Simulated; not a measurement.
The numbers below are computed, except where a source is named.
Neutral fluorine, 9 electrons, occupied as [He] 2s2 2p5.

Level of theory: non-relativistic Kohn-Sham, exchange-only PBE, spin-polarised, spherical densities, point nucleus; open shells are filled with parallel spins first (a radial shooting solver on a logarithmic mesh with Libxc functionals).

Energy parts (hartree):
total: -99.37395
kinetic: 99.37395
electron-nucleus: -238.34467
Hartree: 49.50789
exchange: -9.91112

Orbitals (lengths in bohr, moments of r in powers of bohr; <r^-3> diverges for s and p1/2):
1s up: occ. 1; eigenvalue (hartree) -24.34886; <1/r> 8.610
1s down: occ. 1; eigenvalue (hartree) -24.32051; <1/r> 8.617
2s up: occ. 1; eigenvalue (hartree) -1.09079; <1/r> 1.466
2s down: occ. 1; eigenvalue (hartree) -1.01889; <1/r> 1.447
2p up: occ. 3; eigenvalue (hartree) -0.40684; <1/r> 1.283; <r^-3> 7.952
2p down: occ. 2; eigenvalue (hartree) -0.33875; <1/r> 1.247; <r^-3> 7.548

The highest occupied level is 2p down at -9.218 eV. Spin moment in Bohr magnetons: 1.

Time and hardware: the run behind this needed 0.09 s on one thread (processor not recorded).
